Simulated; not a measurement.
Reactions of C10H22O, SMILES `CCCCCCCCCCO`.

Isolated molecules relaxed with PBE0-D4/def2-TZVP; ΔE leaves out vibrations. CBS: MP2 limit from def2 TZ/QZ plus the TZ coupled-cluster correction, frozen cores. This one scheme is used for every species. One conformer a species, not always the lowest.

(1) Order these by ΔE at CCSD(T)/CBS, lowest first. (An estimate is asked.)
A. `CCCCCCCCCCO` + H₂S → `CCCCCS` + `CCCCCO`
B. `CCCCCCCCCCO` + `[NH2][AlH2]` → `OC[NH][AlH2]` + `CCCCCCCCC`
C. `CCCCCCCCCCO` + `CCCCCCCCC` → `CCCCCCCCCCCC` + `CCCCCCCO`
D. `CCCCCCCCCCO` + `C[SiH](O)F` → `CCO[SiH](C)F` + `CCCCCCCCO`

Largest T1 diagnostic: 0.012, for `OC[NH][AlH2]`.

Results:

(1) C (-1.4 kcal/mol), A (+1.6 kcal/mol), B (+5.0 kcal/mol), D (+10.0 kcal/mol).

Wall-clock times of runs on species here: PBE0-D4/def2-TZVP vibrational analysis (4 runs), 2.9 s to 2.1 min each. They ran on 2 threads of AMD EPYC 7R32 (where recorded). Some shared hosts; development build.
